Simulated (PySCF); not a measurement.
Electrostatic solvation of a mixed set.

Computed with PySCF at PBE0/pcSseg-1, non-relativistic, each on one gas-phase PBE0-D3(BJ)/def2-SVP geometry that isn't relaxed in the solvent. The solvent is an IEF-PCM continuum (van der Waals radii × 1.2). Only the electrostatic response of the medium enters. Spin–orbit coupling is left out although an atom past zinc is present.

Question: Order them by E(solvent) − E(gas) in chloroform (ε = 4.711), most negative first (kJ/mol).
A. `[CH3:1][c:2]1[p:3][cH:4][c:5]([CH:6]([CH3:7])[CH3:8])[s:9]1` with C4–C5–C6–C7 -56°
B. `[CH3:1][N+:2]([CH3:3])([AlH3-:4])[CH2:5][B:6]([OH:7])[OH:8]` with C1–N2–C5–B6 159°, N2–C5–B6–O7 -16°, C5–B6–O7–H -169°, C5–B6–O8–H -3°
C. `[BH2:1][PH:2][SiH2:3][C:4]([F:5])=[C:6]([F:7])[F:8]` with H–B1–P2–Si3 -46° and 142°, B1–P2–Si3–C4 174°, P2–Si3–C4–F5 74°
D. `[CH3:1][CH:2]([CH3:3])[CH:4]1[CH2:5][CH2:6][CH2:7][CH2:8]1` with C1–C2–C4–C5 -178°, C2–C4–C5–C6 -160°, C4–C5–C6–C7 42°, C5–C6–C7–C8 -34°, C6–C7–C8–C4 13°
E. `[BH2:1][SiH2:2][n:3]1[cH:4][cH:5][cH:6][cH:7]1` with H–B1–Si2–N3 1° and -179°, B1–Si2–N3–C4 -82°
F. `[O:1]=[C:2]([Br:3])[c:4]1[o:5][c:6]([Cl:7])[cH:8][c:9]1[SiH3:10]` with O1–C2–C4–O5 180°

Answer: B (-48.5), E (-12.1), F (-11.1), A (-9.6), C (-6.3), D (-2.0).

```
                  SMILES  charge  ΔE (kJ/mol)  polarisation term (kJ/mol)  HOMO shift (eV)  dipole gas (D)  dipole solvent (D)  atoms
 C[N+](C)([AlH3-])CB(O)O       0        -48.5                       -54.5            -0.49            7.41                8.83     21
          B[SiH2]n1cccc1       0        -12.1                       -13.2            -0.10            1.66                2.10     15
O=C(Br)c1oc(Cl)cc1[SiH3]       0        -11.1                       -12.6            +0.14            3.23                4.07     14
         Cc1pcc(C(C)C)s1       0         -9.6                       -10.7            -0.05            1.62                2.11     20
      BP[SiH2]C(F)=C(F)F       0         -6.3                        -6.9            +0.12            1.03                1.23     13
            CC(C)C1CCCC1       0         -2.0                        -2.0            +0.10            0.06                0.06     24
```

Over the 6 neutral species the correlation coefficient of ΔE with the squared gas-phase dipole is -0.98. The polarisation term is half the interaction of the solute with the induced surface charges.

Time and hardware: 12 timed runs behind this (PBE0/pcSseg-1 NMR shielding; inputs of 13 to 24 atoms) took 17 s to 1.8 min of wall time each (median 30 s), on one thread of various AMD EPYC and Arm Neoverse processors (where recorded). Some hosts were shared with other jobs.
